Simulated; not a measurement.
Task: Excited configurations of the californium ion Cf+: one electron is placed in a higher orbital outside [Rn] 5f10. The ground configuration is [Rn] 5f10 7s1. Method: Dirac Kohn-Sham, PBE, spin-unpolarised, spherical densities, point nucleus; open shells fill j = l - 1/2 first; computed with a radial shooting solver on a logarithmic mesh with Libxc functionals. Excitation = E - E(ground); binding = E(ion) - E, where the ion is the core of charge +2; n* = 2/sqrt(2 binding) in atomic units, and the quantum defect is n - n*.

outer orbital  excitation (eV)  binding (eV)     n*  quantum defect  eigenvalue (eV)  <r> (bohr)
6f5/2                    8.823         3.504  3.941           2.059           -2.487       8.718
7p1/2                    3.466         8.861  2.478           4.522           -6.534       4.429
7d3/2                    7.695         4.632  3.428           3.572           -3.479       7.721
7f5/2                    9.963         2.363  4.799           2.201           -1.790       14.87

Estimate the row for 6d3/2.

Result: excitation (eV) 2.635; binding (eV) 9.692; n* 2.370; quantum defect 3.630; eigenvalue (eV) -6.099; <r> (bohr) 3.051. The Delta-SCF ionisation energy is 12.327 eV (NIST Atomic Spectra Database: 12.0 eV, semi-empirical). Self-interaction in the functional shifts the binding energies and quantum defects, so they are the method's values and not measured ones. Spin polarisation and multiplet splitting are left out, so open shells lie too high by an amount that depends on their filling.

Beside tabulated values, note that spin-unpolarised runs miss the spin-polarisation part of the exchange energy of open shells.

Timing: 7 timed runs behind this needed 0.18 to 0.21 s of wall time each (median 0.21 s), on one thread (processor not recorded).
